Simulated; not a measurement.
Values are calculated unless marked as measured or tabulated.
Minus the highest occupied eigenvalue as an estimate of the ionisation energy, Am60+ to Am79+. The LB94 potential has the -1/r tail that LDA and GGA lack but no energy functional. Level of theory: scalar-relativistic Kohn-Sham, LB94 model potential, spin-polarised, spherical densities, finite nucleus; open shells are filled with parallel spins first (spin-orbit coupling, left out, can overturn this in heavy ions); Fermi nuclear charge, rms radius 5.9048 fm (a radial shooting solver on a logarithmic mesh with Libxc functionals).

species      configuration     HOMO  -e(HOMO) (eV)  <r> (bohr)  IE, NIST (eV)    kind
Am60+    [Ar] 3d10 4s2 4p5  4p down         4138.9       0.290           4033  theory
Am61+    [Ar] 3d10 4s2 4p4  4p down         4219.6       0.289           4115  theory
Am62+    [Ar] 3d10 4s2 4p3    4p up         4307.4       0.288           4191  theory
Am63+    [Ar] 3d10 4s2 4p2    4p up         4388.8       0.286           4642  theory
Am64+    [Ar] 3d10 4s2 4p1    4p up         4470.8       0.285           4733  theory
Am65+        [Ar] 3d10 4s2       4s         5003.0       0.271           4960  theory
Am66+        [Ar] 3d10 4s1    4s up         5091.9       0.270           5050  theory
Am67+            [Ar] 3d10       3d         8116.6       0.129           8040  theory
Am68+             [Ar] 3d9  3d down         8294.1       0.128           8210  theory
Am69+             [Ar] 3d8  3d down         8472.8       0.127           8390  theory
Am70+             [Ar] 3d7  3d down         8652.5       0.126           8590  theory
Am71+             [Ar] 3d6  3d down         8833.0       0.126           8770  theory
Am72+             [Ar] 3d5    3d up         9052.5       0.125           8950  theory
Am73+             [Ar] 3d4    3d up         9238.2       0.124           9380  theory
Am74+             [Ar] 3d3    3d up         9425.0       0.123           9560  theory
Am75+             [Ar] 3d2    3d up         9612.8       0.123           9770  theory
Am76+             [Ar] 3d1    3d up         9801.4       0.122           9960  theory
Am77+                 [Ar]       3p        10801.6       0.136          10490  theory
Am78+         [Ne] 3s2 3p5  3p down        10972.1       0.135          10650  theory
Am79+         [Ne] 3s2 3p4  3p down        11143.0       0.135          10830  theory

Reference values: NIST Atomic Spectra Database (exp. = measured, semi-emp. = semi-empirical, theory = theoretical value adopted there). Open shells are spherical and high-spin; term and fine-structure splittings are not resolved. Spin-orbit splitting is averaged out at the scalar-relativistic level.

Timing: 20 timed runs behind this took 0.15 to 0.22 s of wall time each (median 0.18 s), on one thread (processor not recorded).
